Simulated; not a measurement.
**Molecular dynamics of H$_{7}$NSb, charge +1**

The input (input.yaml):

```yaml
crystal:
  periodic: [false, false, false]
  atoms:
    - { symbol: "N", position_ang: [-0.023806, 0.128968, -1.368376] }
    - { symbol: H, position_ang: [-0.395076, 0.357564, -0.428213] }
    - { symbol: H, position_ang: [1.040199, 0.440471, -1.668294] }
    - { symbol: H, position_ang: [-0.712504, 0.57009, -1.94918] }
    - { symbol: H, position_ang: [-0.267499, -0.968091, -1.54046] }
    - { symbol: Sb, position_ang: [-0.265213, -0.228365, 2.431351] }
    - { symbol: H, position_ang: [-1.083575, 0.342974, 0.845259] }
    - { symbol: H, position_ang: [0.672902, -1.415226, 1.601259] }
    - { symbol: H, position_ang: [1.200837, 0.668338, 1.976828] }
total_charge: 1
basis:
  gaussian: { orbitals: def2-SVP }
hamiltonian:
  xc: pbe0
md:
  timestep: 0.5
  n_steps: 150
  ensemble: nvt_langevin
  temperature: 400.0
  initial_velocities: maxwell_boltzmann
  seed: 178984
  friction: 0.01
scf:
  lower_state_search: "off"
```

Command:

```bash
$ dft run input.yaml --threads 1 --pin off --max-ram 2048MiB --backend cpu --events-out ev --progress --plain --runs-dir out
```

It goes on from the last frame of an earlier run, with new velocities.

Output, in part (one step line in 2, the closing report, with atoms numbered from 0):

```
md step     0: t =     0.00 fs  T =   355.6 K  F+E_penalty+E_count = -8130.47912576 eV  E_kin = 0.413632 eV  (13 SCF iters)
md step     2: t =     1.00 fs  T =   475.7 K  F+E_penalty+E_count = -8130.63038501 eV  E_kin = 0.553417 eV  (19 SCF iters)
md step     4: t =     2.00 fs  T =   653.6 K  F+E_penalty+E_count = -8130.89872817 eV  E_kin = 0.760358 eV  (18 SCF iters)
md step     6: t =     3.00 fs  T =   751.1 K  F+E_penalty+E_count = -8131.00733741 eV  E_kin = 0.873819 eV  (18 SCF iters)
md step     8: t =     4.00 fs  T =   555.8 K  F+E_penalty+E_count = -8130.80075756 eV  E_kin = 0.646629 eV  (19 SCF iters)
md step    10: t =     5.00 fs  T =   505.7 K  F+E_penalty+E_count = -8130.70476052 eV  E_kin = 0.588258 eV  (19 SCF iters)
md step    12: t =     6.00 fs  T =   757.7 K  F+E_penalty+E_count = -8131.03807175 eV  E_kin = 0.881491 eV  (18 SCF iters)
md step    14: t =     7.00 fs  T =   965.4 K  F+E_penalty+E_count = -8131.26344030 eV  E_kin = 1.123131 eV  (18 SCF iters)
md step    16: t =     8.00 fs  T =   819.5 K  F+E_penalty+E_count = -8131.06661988 eV  E_kin = 0.953307 eV  (18 SCF iters)
md step    18: t =     9.00 fs  T =   540.7 K  F+E_penalty+E_count = -8130.69426067 eV  E_kin = 0.629074 eV  (19 SCF iters)
md step    20: t =    10.00 fs  T =   382.8 K  F+E_penalty+E_count = -8130.49740953 eV  E_kin = 0.445278 eV  (19 SCF iters)
md step    22: t =    11.00 fs  T =   471.0 K  F+E_penalty+E_count = -8130.60302858 eV  E_kin = 0.547945 eV  (19 SCF iters)
md step    24: t =    12.00 fs  T =   578.6 K  F+E_penalty+E_count = -8130.80805728 eV  E_kin = 0.673056 eV  (18 SCF iters)
md step    26: t =    13.00 fs  T =   651.6 K  F+E_penalty+E_count = -8130.88491629 eV  E_kin = 0.758018 eV  (18 SCF iters)
md step    28: t =    14.00 fs  T =   552.5 K  F+E_penalty+E_count = -8130.71277967 eV  E_kin = 0.642688 eV  (18 SCF iters)
md step    30: t =    15.00 fs  T =   467.7 K  F+E_penalty+E_count = -8130.63067277 eV  E_kin = 0.544151 eV  (19 SCF iters)
md step    32: t =    16.00 fs  T =   824.5 K  F+E_penalty+E_count = -8130.96243909 eV  E_kin = 0.959122 eV  (19 SCF iters)
md step    34: t =    17.00 fs  T =  1051.4 K  F+E_penalty+E_count = -8131.18739397 eV  E_kin = 1.223087 eV  (18 SCF iters)
md step    36: t =    18.00 fs  T =   893.1 K  F+E_penalty+E_count = -8130.99349638 eV  E_kin = 1.038962 eV  (19 SCF iters)
md step    38: t =    19.00 fs  T =   644.8 K  F+E_penalty+E_count = -8130.72034554 eV  E_kin = 0.750094 eV  (20 SCF iters)
md step    40: t =    20.00 fs  T =   498.3 K  F+E_penalty+E_count = -8130.63138741 eV  E_kin = 0.579664 eV  (19 SCF iters)
md step    42: t =    21.00 fs  T =   575.7 K  F+E_penalty+E_count = -8130.73019049 eV  E_kin = 0.669773 eV  (19 SCF iters)
md step    44: t =    22.00 fs  T =   701.2 K  F+E_penalty+E_count = -8130.89350489 eV  E_kin = 0.815750 eV  (19 SCF iters)
md step    46: t =    23.00 fs  T =   713.9 K  F+E_penalty+E_count = -8130.91050098 eV  E_kin = 0.830515 eV  (19 SCF iters)
md step    48: t =    24.00 fs  T =   573.6 K  F+E_penalty+E_count = -8130.72673501 eV  E_kin = 0.667319 eV  (19 SCF iters)
md step    50: t =    25.00 fs  T =   618.2 K  F+E_penalty+E_count = -8130.77853696 eV  E_kin = 0.719158 eV  (19 SCF iters)
md step    52: t =    26.00 fs  T =   863.5 K  F+E_penalty+E_count = -8131.07936383 eV  E_kin = 1.004514 eV  (18 SCF iters)
md step    54: t =    27.00 fs  T =   777.5 K  F+E_penalty+E_count = -8131.10152722 eV  E_kin = 0.904495 eV  (18 SCF iters)
md step    56: t =    28.00 fs  T =   595.6 K  F+E_penalty+E_count = -8130.87254795 eV  E_kin = 0.692836 eV  (18 SCF iters)
md step    58: t =    29.00 fs  T =   465.5 K  F+E_penalty+E_count = -8130.72005213 eV  E_kin = 0.541532 eV  (19 SCF iters)
md step    60: t =    30.00 fs  T =   464.0 K  F+E_penalty+E_count = -8130.74695622 eV  E_kin = 0.539794 eV  (19 SCF iters)
md step    62: t =    31.00 fs  T =   520.4 K  F+E_penalty+E_count = -8130.82811565 eV  E_kin = 0.605451 eV  (19 SCF iters)
md step    64: t =    32.00 fs  T =   526.3 K  F+E_penalty+E_count = -8130.88171582 eV  E_kin = 0.612260 eV  (19 SCF iters)
md step    66: t =    33.00 fs  T =   492.3 K  F+E_penalty+E_count = -8130.85385971 eV  E_kin = 0.572727 eV  (19 SCF iters)
md step    68: t =    34.00 fs  T =   437.8 K  F+E_penalty+E_count = -8130.78393900 eV  E_kin = 0.509283 eV  (19 SCF iters)
md step    70: t =    35.00 fs  T =   499.9 K  F+E_penalty+E_count = -8130.84834195 eV  E_kin = 0.581597 eV  (19 SCF iters)
md step    72: t =    36.00 fs  T =   586.2 K  F+E_penalty+E_count = -8130.99523112 eV  E_kin = 0.681996 eV  (19 SCF iters)
md step    74: t =    37.00 fs  T =   527.2 K  F+E_penalty+E_count = -8130.94964288 eV  E_kin = 0.613321 eV  (19 SCF iters)
md step    76: t =    38.00 fs  T =   430.8 K  F+E_penalty+E_count = -8130.79667583 eV  E_kin = 0.501146 eV  (19 SCF iters)
md step    78: t =    39.00 fs  T =   387.6 K  F+E_penalty+E_count = -8130.76704857 eV  E_kin = 0.450933 eV  (18 SCF iters)
md step    80: t =    40.00 fs  T =   491.5 K  F+E_penalty+E_count = -8130.86014102 eV  E_kin = 0.571757 eV  (19 SCF iters)
md step    82: t =    41.00 fs  T =   623.2 K  F+E_penalty+E_count = -8131.00372262 eV  E_kin = 0.724947 eV  (19 SCF iters)
md step    84: t =    42.00 fs  T =   723.8 K  F+E_penalty+E_count = -8131.09396884 eV  E_kin = 0.841980 eV  (19 SCF iters)
md step    86: t =    43.00 fs  T =   671.9 K  F+E_penalty+E_count = -8131.03653047 eV  E_kin = 0.781647 eV  (19 SCF iters)
md step    88: t =    44.00 fs  T =   560.6 K  F+E_penalty+E_count = -8130.91160582 eV  E_kin = 0.652143 eV  (19 SCF iters)
md step    90: t =    45.00 fs  T =   556.1 K  F+E_penalty+E_count = -8130.90328848 eV  E_kin = 0.646880 eV  (18 SCF iters)
md step    92: t =    46.00 fs  T =   526.4 K  F+E_penalty+E_count = -8130.89345659 eV  E_kin = 0.612431 eV  (18 SCF iters)
md step    94: t =    47.00 fs  T =   385.3 K  F+E_penalty+E_count = -8130.75635386 eV  E_kin = 0.448223 eV  (18 SCF iters)
md step    96: t =    48.00 fs  T =   315.3 K  F+E_penalty+E_count = -8130.68237013 eV  E_kin = 0.366796 eV  (19 SCF iters)
md step    98: t =    49.00 fs  T =   375.2 K  F+E_penalty+E_count = -8130.76444576 eV  E_kin = 0.436530 eV  (19 SCF iters)
md step   100: t =    50.00 fs  T =   465.0 K  F+E_penalty+E_count = -8130.86519779 eV  E_kin = 0.540940 eV  (19 SCF iters)
md step   102: t =    51.00 fs  T =   520.2 K  F+E_penalty+E_count = -8130.94709882 eV  E_kin = 0.605160 eV  (19 SCF iters)
md step   104: t =    52.00 fs  T =   584.3 K  F+E_penalty+E_count = -8131.00180882 eV  E_kin = 0.679706 eV  (19 SCF iters)
md step   106: t =    53.00 fs  T =   614.0 K  F+E_penalty+E_count = -8130.98395968 eV  E_kin = 0.714247 eV  (19 SCF iters)
md step   108: t =    54.00 fs  T =   568.8 K  F+E_penalty+E_count = -8130.93388937 eV  E_kin = 0.661729 eV  (19 SCF iters)
md step   110: t =    55.00 fs  T =   554.4 K  F+E_penalty+E_count = -8130.94385360 eV  E_kin = 0.644937 eV  (19 SCF iters)
md step   112: t =    56.00 fs  T =   473.2 K  F+E_penalty+E_count = -8130.87207414 eV  E_kin = 0.550495 eV  (18 SCF iters)
md step   114: t =    57.00 fs  T =   368.4 K  F+E_penalty+E_count = -8130.74044760 eV  E_kin = 0.428547 eV  (18 SCF iters)
md step   116: t =    58.00 fs  T =   353.1 K  F+E_penalty+E_count = -8130.76140797 eV  E_kin = 0.410773 eV  (19 SCF iters)
md step   118: t =    59.00 fs  T =   457.0 K  F+E_penalty+E_count = -8130.89820388 eV  E_kin = 0.531612 eV  (19 SCF iters)
md step   120: t =    60.00 fs  T =   481.7 K  F+E_penalty+E_count = -8130.96683819 eV  E_kin = 0.560362 eV  (19 SCF iters)
md step   122: t =    61.00 fs  T =   456.3 K  F+E_penalty+E_count = -8130.98081435 eV  E_kin = 0.530852 eV  (19 SCF iters)
md step   124: t =    62.00 fs  T =   441.4 K  F+E_penalty+E_count = -8130.99348375 eV  E_kin = 0.513532 eV  (19 SCF iters)
md step   126: t =    63.00 fs  T =   451.7 K  F+E_penalty+E_count = -8131.01760968 eV  E_kin = 0.525494 eV  (19 SCF iters)
md step   128: t =    64.00 fs  T =   461.2 K  F+E_penalty+E_count = -8131.02791142 eV  E_kin = 0.536532 eV  (19 SCF iters)
md step   130: t =    65.00 fs  T =   434.6 K  F+E_penalty+E_count = -8130.97094478 eV  E_kin = 0.505550 eV  (18 SCF iters)
md step   132: t =    66.00 fs  T =   328.0 K  F+E_penalty+E_count = -8130.88339245 eV  E_kin = 0.381577 eV  (18 SCF iters)
md step   134: t =    67.00 fs  T =   348.7 K  F+E_penalty+E_count = -8130.94083668 eV  E_kin = 0.405682 eV  (19 SCF iters)
md step   136: t =    68.00 fs  T =   451.3 K  F+E_penalty+E_count = -8131.05446310 eV  E_kin = 0.524990 eV  (19 SCF iters)
md step   138: t =    69.00 fs  T =   438.4 K  F+E_penalty+E_count = -8131.05504645 eV  E_kin = 0.510015 eV  (19 SCF iters)
md step   140: t =    70.00 fs  T =   389.4 K  F+E_penalty+E_count = -8130.99600419 eV  E_kin = 0.453018 eV  (19 SCF iters)
md step   142: t =    71.00 fs  T =   361.6 K  F+E_penalty+E_count = -8130.96707776 eV  E_kin = 0.420690 eV  (19 SCF iters)
md step   144: t =    72.00 fs  T =   390.8 K  F+E_penalty+E_count = -8130.97864116 eV  E_kin = 0.454612 eV  (19 SCF iters)
md step   146: t =    73.00 fs  T =   386.7 K  F+E_penalty+E_count = -8130.99163691 eV  E_kin = 0.449828 eV  (19 SCF iters)
md step   148: t =    74.00 fs  T =   393.5 K  F+E_penalty+E_count = -8130.99400113 eV  E_kin = 0.457753 eV  (19 SCF iters)
md step   150: t =    75.00 fs  T =   393.5 K  F+E_penalty+E_count = -8130.98821940 eV  E_kin = 0.457779 eV  (19 SCF iters)
Total energy: -8130.98824553 eV, -298.8083066415 hartree
Atom 0 at    -0.085627    -0.428879    -1.771815 Å, force     1.482633     1.718352     3.032521 eV/Å
Atom 1 at    -0.247705    -0.340389    -0.716948 Å, force     0.048952     0.024346    -0.943890 eV/Å
Atom 2 at     0.237820     0.462530    -2.139861 Å, force     0.316710     0.465407    -0.036861 eV/Å
Atom 3 at    -0.908437    -0.640633    -2.225362 Å, force    -2.947232    -0.995390    -1.470072 eV/Å
Atom 4 at     0.606014    -1.126529    -1.924778 Å, force     1.058464    -1.157222    -0.346579 eV/Å
Atom 5 at    -0.139223    -0.254139     2.491848 Å, force    -1.998418     0.650019     0.310598 eV/Å
Atom 6 at    -1.034187     0.638031     1.159930 Å, force     0.551477    -0.653602     0.609466 eV/Å
Atom 7 at    -0.043010    -1.647978     1.569230 Å, force    -0.116520    -0.673607    -0.495494 eV/Å
Atom 8 at     1.266345     0.199985     1.835810 Å, force     1.603936     0.621697    -0.659688 eV/Å
Dipole moment:     0.112336    -0.137057    -2.910216 e Å
```

The run went to its last step. The mean temperature of the second half is 16 % above the set value. A run of 0.075 ps of so small a system gives no equilibrium averages. Limits of this set-up: the dipole of an ion depends on the origin.

The same pairs are bonded in the first frame and the last. Pairs count as bonded within 1.25 times the sum of covalent radii (0.12 Å more for H–H).

Last frame:

```xyz
9
Properties=species:S:1:pos:R:3
N -0.086 -0.429 -1.772
H -0.248 -0.340 -0.717
H 0.238 0.463 -2.140
H -0.908 -0.641 -2.225
H 0.606 -1.127 -1.925
Sb -0.139 -0.254 2.492
H -1.034 0.638 1.160
H -0.043 -1.648 1.569
H 1.266 0.200 1.836
```

Time of the run: 5 min on 1 thread of Arm Neoverse V1, with other jobs on the host, peak memory 0.12 GiB.
